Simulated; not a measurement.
Stepwise reaction of `CB(Cl)Cl` with hydrogen, as a gas-phase model of exchange steps in deposition or etching. ΔE in kJ/mol; ΔG adds harmonic PBE0-D4 terms to CCSD(T)/CBS, at 1 bar.

Computed with an electronic-structure code on PBE0-D4/def2-TZVP structures; ΔE is electronic, products minus reactants. CCSD(T)/CBS is the MP2 limit (def2-TZVPP, def2-QZVPP) plus CCSD(T) − MP2 in def2-TZVPP, frozen cores. This one scheme is used for every species. Functionals use def2-TZVPP. B3LYP here is the variant with VWN-RPA as its local correlation; programs differ in this.

```csv
step,reaction,PBE-D4,B3LYP-D4,ωB97M-V,CCSD(T)/CBS,ΔG(500 K)
2,`CBCl` + H₂ → `BC` + HCl,93.3,86.2,86.6,85.9,83.3
```

(1) Give the row of step 1, `CB(Cl)Cl` + H₂ → `CBCl` + HCl. (Estimate.)

(2) By hand: ΔE of the 2 steps together at CCSD(T)/CBS.

Results:

(1) Computed: 
| step | reaction | PBE-D4 | B3LYP-D4 | ωB97M-V | CCSD(T)/CBS | ΔG(500 K) |
| --- | --- | --- | --- | --- | --- | --- |
| 1 | `CB(Cl)Cl` + H₂ → `CBCl` + HCl | 75.6 | 69.0 | 70.3 | 68.7 | 64.6 |

(2) (68.7) + (85.9) = 154.6 kJ/mol, or 77.3 kJ/mol a step.

In ΔE each step is higher than the one before. All are uphill at CCSD(T)/CBS. ΔG lies between 64.6 and 83.3 kJ/mol a step. PBE-D4 differs from CCSD(T)/CBS by 6.9 to 7.4 kJ/mol a step. Isolated molecules leave out the surface, adducts and barriers. Largest T1 diagnostic: 0.011.

Wall times of runs on species here (2 to 7 atoms): CCSD(T)/def2-QZVPP single point (3 runs), 0.15 to 6.5 s each on 2 threads, plus one NVIDIA H100 GPU for one of the runs; PBE0-D4/def2-TZVP vibrational analysis (5 runs), 0.15 to 52 s each on 2 to 4 threads. The processor was Arm Neoverse V1 (where recorded). Some hosts and some GPUs were shared, and the program was a development build.
